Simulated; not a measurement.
Consider the formal exchange of groups at a C–Si bond: `C#C[SiH](F)OC` + `[SiH3]O[CH]([SiH3])[InH2]` → `C#C[C]([SiH3])([InH2])O[SiH3]` + `CO[SiH2]F`.

Isolated molecules relaxed with PBE0-D4/def2-TZVP; ΔE leaves out vibrations. CBS: MP2 limit from def2 TZ/QZ plus the TZ coupled-cluster correction, frozen cores. Functionals use def2-TZVPP. B3LYP here is the variant with VWN-RPA as its local correlation; programs differ in this. HSE06 is defined as in plane-wave codes. Elements past krypton have def2 core potentials. For In outer-core shells are correlated without core-valence functions, which leaves a few kJ/mol of doubt a bond. Each species was taken in one conformer, which may not be the lowest.

`C#C[SiH](F)OC`:

```xyz
11

C    -1.018   -0.945    2.219
C    -0.706   -0.973    1.054
Si   -0.286   -0.997   -0.718
F     1.030   -1.884   -0.860
O    -0.035    0.504   -1.264
C     0.758    1.500   -0.650
H    -1.291   -0.925    3.249
H    -1.343   -1.597   -1.543
H     0.572    1.549    0.428
H     1.821    1.307   -0.819
H     0.499    2.461   -1.096
```

`[SiH3]O[CH]([SiH3])[InH2]`:

Cartesian coordinates in Å:
```
Si -1.945 -0.306 1.063
O -0.853 0.783 0.520
C 0.477 0.269 0.297
Si 1.524 1.577 -0.536
In 0.378 -1.574 -0.945
H -3.311 0.237 0.897
H -1.773 -1.548 0.211
H -1.697 -0.732 2.464
H 0.938 0.001 1.258
H 1.670 2.817 0.277
H 0.946 1.937 -1.857
H 2.874 0.979 -0.754
H -0.388 -1.425 -2.483
H 1.161 -3.017 -0.412
```

`C#C[C]([SiH3])([InH2])O[SiH3]`:

```xyz
16

C     2.303   -0.581    1.270
C     1.388   -0.265    0.550
C     0.300    0.141   -0.288
Si    0.883    1.279   -1.672
In   -1.171    1.282    0.988
O    -0.398   -0.978   -0.883
Si   -1.313   -1.907    0.109
H     3.109   -0.861    1.905
H    -0.281    1.640   -2.522
H     1.415    2.514   -1.030
H     1.943    0.654   -2.505
H    -0.785    1.530    2.643
H    -2.506    1.946    0.124
H    -2.320   -2.621   -0.705
H    -2.015   -0.934    1.043
H    -0.553   -2.840    0.972
```

`CO[SiH2]F`:

```xyz
9

C     0.760    1.142   -0.097
O     0.002    0.273    0.718
Si   -0.713   -1.094    0.214
F    -1.951   -0.777   -0.744
H     0.105    1.822   -0.649
H     1.415    1.730    0.547
H     1.378    0.589   -0.813
H    -1.224   -1.777    1.417
H     0.228   -1.909   -0.593
```

```
             level  ΔE (kcal/mol)  difference from CCSD(T)/CBS
       LDA (SPW92)            7.5                         -4.4
            PBE-D4            9.2                         -2.7
         revPBE-D4            9.0                         -2.9
           BLYP-D4            9.6                         -2.3
         r2SCAN-D4           10.7                         -1.2
            B97M-V           11.5                         -0.4
           PBE0-D4           10.0                         -1.9
          B3LYP-D4           10.3                         -1.6
        r2SCANh-D4           10.9                         -1.0
        r2SCAN0-D4           11.1                         -0.8
          HSE06-D4           10.0                         -1.9
          BHLYP-D4           11.1                         -0.8
      CAM-B3LYP-D4           11.1                         -0.8
           ωB97X-V           11.4                         -0.5
           ωB97M-V           11.9                          0.0
          PBE-QIDH           11.1                         -0.8
               PBE           10.3                         -1.6
            revPBE           11.4                         -0.5
              BLYP           11.9                          0.0
            r2SCAN           11.1                         -0.8
              PBE0           11.1                         -0.8
             B3LYP           12.2                          0.3
           r2SCANh           11.3                         -0.6
           r2SCAN0           11.5                         -0.4
             HSE06           11.0                         -0.9
             BHLYP           12.9                          1.0
           LC-ωPBE           11.9                          0.0
RPA@PBE/def2-TZVPP           11.7                         -0.2
       HF/def2-SVP           12.5                          0.6
      MP2/def2-SVP            8.4                         -3.5
  CCSD(T)/def2-SVP            9.1                         -2.8
     HF/def2-TZVPP           14.6                          2.7
    MP2/def2-TZVPP           10.5                         -1.4
SCS-MP2/def2-TZVPP           11.5                         -0.4
   CCSD/def2-TZVPP           12.6                          0.7
CCSD(T)/def2-TZVPP           11.9                          0.0
     HF/def2-QZVPP           14.6                          2.7
SCS-MP2/def2-QZVPP           11.6                         -0.3
      HF/CBS(def2)           14.6                          2.7
     MP2/CBS(def2)           10.5                         -1.4
       CCSD(T)/CBS           11.9                            0
```

Largest T1 diagnostic among the species: 0.014.

In def2-TZVPP, CCSD(T) changes the Hartree–Fock value by −2.7 kcal/mol (the triples alone add −0.7 kcal/mol) and MP2 changes it by −4.1 kcal/mol. At CCSD(T), def2-SVP lies −2.8 kcal/mol from the extrapolated value and def2-TZVPP −0.0 kcal/mol. From PBE to PBE0 (25 % exact exchange), in def2-TZVPP and without D4, ΔE moves by +0.7 kcal/mol.

CCSD(T)/CBS has its own doubt, a few kJ/mol and more with outer-core shells, so smaller differences from it don't rank the levels.

Wall times of runs on species here (9 to 16 atoms): BLYP-D4/def2-TZVPP single point (4 runs), 2.4 to 3.6 s each on 2 to 4 threads, plus one NVIDIA H100 GPU for 2 of the runs; revPBE-D4/def2-TZVPP single point (4 runs), 2.3 to 8.5 s each on 2 to 4 threads, plus one NVIDIA H100 GPU for 2 of the runs; B3LYP-D4/def2-TZVPP single point (4 runs), 3.6 to 5.5 s each on 2 to 4 threads, plus one NVIDIA H100 GPU for 2 of the runs; CCSD(T)/def2-SVP single point (4 runs), 3.4 to 8 s each on 2 to 4 threads, plus one NVIDIA H100 GPU for 2 of the runs; wB97M-V/def2-TZVPP single point (4 runs), 6.5 to 13 s each on 2 to 4 threads, plus one NVIDIA H100 GPU for 2 of the runs; PBE0-D4/def2-TZVP vibrational analysis (4 runs), 2.1 to 3.2 min each on 2 to 4 threads, plus one NVIDIA H100 GPU for 2 of the runs. They ran on AMD EPYC 7R13 or Arm Neoverse V1 (where recorded). Some hosts and some GPUs were shared, and the program was a development build.
